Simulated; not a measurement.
`BC(C)F` + `CO[SiH2][AlH2]` → `BCO[SiH2][AlH2]` + `CCF`  (formal exchange of groups at a B–C bond)

Computed with an electronic-structure code on PBE0-D4/def2-TZVP structures; ΔE is electronic, products minus reactants. CCSD(T)/CBS is the MP2 limit (def2-TZVPP, def2-QZVPP) plus CCSD(T) − MP2 in def2-TZVPP, frozen cores. Functionals use def2-TZVPP. Each species was taken in one conformer, which may not be the lowest.

`BC(C)F`:

Z-matrix (Å, degrees):
```
C
C 1 1.521
F 1 1.398 2 108.5
B 1 1.555 2 113.8 3 126.9
H 1 1.104 2 108.0 3 -114.8
H 2 1.092 1 110.4 3 173.7
H 2 1.091 1 109.9 3 53.7
H 2 1.092 1 111.1 3 -66.0
H 4 1.193 1 121.7 2 -122.9
H 4 1.196 1 117.8 2 57.8
```

`CO[SiH2][AlH2]`:

Cartesian coordinates in Å:
```
C 0.968 -1.781 -0.638
O 0.047 -0.715 -0.614
Si 0.113 0.460 0.550
Al -1.693 2.079 0.149
H 0.734 -2.420 -1.491
H 0.906 -2.384 0.277
H 1.997 -1.419 -0.745
H 0.015 -0.171 1.907
H 1.466 1.107 0.533
H -2.706 1.929 -1.065
H -1.848 3.315 1.137
```

`BCO[SiH2][AlH2]`:

```xyz
13

B     0.927   -1.043   -1.930
C    -0.138   -0.050   -1.401
O    -1.047   -0.514   -0.423
Si   -0.643   -0.561    1.181
Al   -0.161    1.676    2.120
H     1.672   -0.656   -2.784
H     1.006   -2.166   -1.529
H    -0.724    0.272   -2.279
H     0.359    0.887   -1.082
H     0.545   -1.453    1.391
H    -1.799   -1.211    1.857
H     0.063    2.945    1.184
H    -0.060    1.874    3.695
```

`CCF`:

Cartesian coordinates in Å:
```
C 0.478 0.024 0.602
C -0.505 0.011 -0.535
F 0.051 -0.617 -1.638
H 0.036 0.520 1.470
H 1.386 0.563 0.323
H 0.751 -0.993 0.890
H -0.781 1.026 -0.840
H -1.417 -0.535 -0.272
```

Problem. Is it downhill or uphill in electronic energy at CCSD(T)/CBS, and by how much? (Best estimate.)

Solution. The program gave: Nearly level: ΔE = -0.02 eV.

Problem. What do these levels give: PBE-D4, PBE0-D4, ωB97X-V, B2PLYP, r2SCAN, PBE0, HF/def2-TZVPP, SCS-MP2/def2-TZVPP, CCSD/def2-TZVPP, HF/CBS(def2), MP2/CBS(def2), CCSD/CBS(def2)? (Estimate.)

Solution. Computed: PBE-D4 -0.06, PBE0-D4 -0.05, ωB97X-V -0.02, B2PLYP -0.01, r2SCAN -0.04, PBE0 -0.03, HF/def2-TZVPP 0.02, SCS-MP2/def2-TZVPP 0.00, CCSD/def2-TZVPP -0.01, HF/CBS(def2) 0.01, MP2/CBS(def2) -0.02, CCSD/CBS(def2) -0.01 eV.

Largest T1 diagnostic among the species: 0.012.

Wall-clock times of runs on species here (8 to 13 atoms): PBE-D4/def2-TZVPP single point (4 runs), 1.6 to 4 s each on 2 to 4 threads; PBE0-D4/def2-TZVPP single point (4 runs), 1.6 to 4.8 s each on 2 to 4 threads; wB97X-V/def2-TZVPP single point (4 runs), 4.9 to 14 s each on 2 to 4 threads; PBE0-D4/def2-TZVP relaxation (4 runs), 9.5 to 75 s each on 2 to 4 threads; PBE0-D4/def2-TZVP vibrational analysis (3 runs), 30 s to 3.5 min each on 2 threads; CCSD(T)/def2-TZVPP single point (4 runs), 9.5 s to 9.1 min each on 2 to 4 threads. They ran on Arm Neoverse V1 or Arm Neoverse V2 (where recorded). Some hosts were shared, so the times are rough. The program was a development build.
